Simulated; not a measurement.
Consider the silylene formation by 1,1-elimination: `O=CC[SiH2]O` → acetaldehyde + `O[SiH]`.

Isolated molecules relaxed with PBE0-D4/def2-TZVP; ΔE leaves out vibrations. CBS: MP2 limit from def2 TZ/QZ plus the TZ coupled-cluster correction, frozen cores. This one scheme is used for every species. Functionals use def2-TZVPP. B3LYP here is the variant with VWN-RPA as its local correlation; programs differ in this. One conformer a species, not always the lowest.

CCSD(T)/CBS gives +46.8 kcal/mol.

**Question.** Another level gave +51.1 kcal/mol. Which?
A. B3LYP-D4/def2-TZVPP
B. B3LYP/def2-TZVPP
C. r2SCAN-D4/def2-TZVPP
D. PBE/def2-TZVPP

**Answer.** C. r2SCAN-D4 51.1, PBE 43.4, B3LYP-D4 45.0, B3LYP 41.0 kcal/mol.

Largest T1 diagnostic among the species: 0.016.

The D4 term adds +4.0 kcal/mol with B3LYP and +2.1 kcal/mol with PBE0; it sums over pairs of atoms, weighted by their polarisabilities, and B3LYP, whose exchange is more repulsive, gets the larger term. From PBE to PBE0 (25 % exact exchange), in def2-TZVPP and without D4, ΔE moves by +3.5 kcal/mol.

CCSD(T)/CBS has its own doubt, a few kJ/mol and more with outer-core shells, so smaller differences from it don't rank the levels.

Wall-clock times of runs on species here (4 to 11 atoms): PBE0-D4/def2-TZVPP single point (3 runs), 0.3 to 2.4 s each; PBE0-D4/def2-TZVP vibrational analysis (2 runs), 6 to 21 s each. They ran on 4 threads of Arm Neoverse V1 or Arm Neoverse V2. The hosts were shared with other jobs. The program was a development build.
